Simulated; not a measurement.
Reactions of `F[SiH2]NP`.

Program: an electronic-structure code. Geometries: PBE0-D4/def2-TZVP. ΔE: electronic, gas phase. CCSD(T)/CBS adds triple-zeta CCSD(T) − MP2 to the extrapolated MP2 energy (def2 sets, frozen cores). This one scheme is used for every species, atoms too. Functionals use def2-TZVPP. B3LYP here is the variant with VWN-RPA as its local correlation; programs differ in this. No spin–orbit coupling; open shells (•) take unrestricted orbitals. Spin–orbit coupling would lower the free atoms: a little for F, Si. Elements past krypton have def2 core potentials. Bonds to Sb, Se are less sure, by a few kJ/mol each and by 10 to 20 or more in all where they break to atoms, as the def2 sets lack core-valence functions. Scalar relativity is left out up to krypton. Each species was taken in one conformer, which may not be the lowest.

```
                                                               reaction  HF/CBS(def2) (eV)  r2SCAN-D4 (eV)  CCSD/CBS(def2) (eV)  B3LYP-D4 (eV)  CCSD(T)/CBS(def2) (eV)
                 `F[SiH2]NP` + `[OH][SbH2]` → `P[O][SbH2]` + `N[SiH2]F`              -0.19           -0.13                -0.14          -0.15                   -0.13
                    `F[SiH2]NP` + `C[SiH2]O` → `C[SiH2]OP` + `N[SiH2]F`              -0.20           -0.13                -0.13          -0.15                   -0.12
                                    `F[SiH2]NP` + H₂ → `[SiH3]NP` + H–F               1.39            1.43                 1.35           1.39                    1.36
                             `F[SiH2]NP` + H₂Se → `P[SeH]` + `N[SiH2]F`              -0.33           -0.45                -0.40          -0.40                   -0.41
`F[SiH2]NP` + `C[SiH2][SiH2][SeH]` → `P[SiH2][SeH]` + `C[SiH2]N[SiH2]F`              -1.04           -1.04                -1.05          -0.99                   -1.05
                              `F[SiH2]NP` + `PBS` → `PBSP` + `N[SiH2]F`              -0.13           -0.30                -0.24          -0.26                   -0.27
                          `F[SiH2]NP` + `N=C=O` → `O=C=NP` + `N[SiH2]F`              -0.19           -0.13                -0.12          -0.14                   -0.11
                                `F[SiH2]NP` → F• + 5 H• + N• + P• + Si•              21.63           30.38                30.23          30.70                   30.64
                              `F[SiH2]NP` + `NCS` → `NCSP` + `N[SiH2]F`              -0.33           -0.62                -0.47          -0.54                   -0.51
```

Largest T1 diagnostic: 0.018, for `N=C=O`.

Wall-clock times of runs on species here (2 to 13 atoms): PBE0-D4/def2-TZVPP single point (20 runs), 0.05 to 4.9 s each on 2 to 4 threads; B3LYP-D4/def2-TZVPP single point (20 runs), 0.1 to 8 s each on 2 to 4 threads; r2SCAN-D4/def2-TZVPP single point (20 runs), 0.2 to 8.5 s each on 2 to 4 threads; PBE0-D4/def2-TZVP relaxation (20 runs), 0.15 to 57 s each on 2 to 4 threads; CCSD(T)/def2-TZVPP single point (20 runs), 0.1 s to 4.8 min each on 2 to 4 threads; PBE0-D4/def2-TZVP vibrational analysis (17 runs), 0.15 s to 3.3 min each on 2 threads. They ran on various AMD EPYC, Arm Neoverse and Intel Xeon processors (where recorded). Some hosts were shared, so the times are rough. The program was a development build.
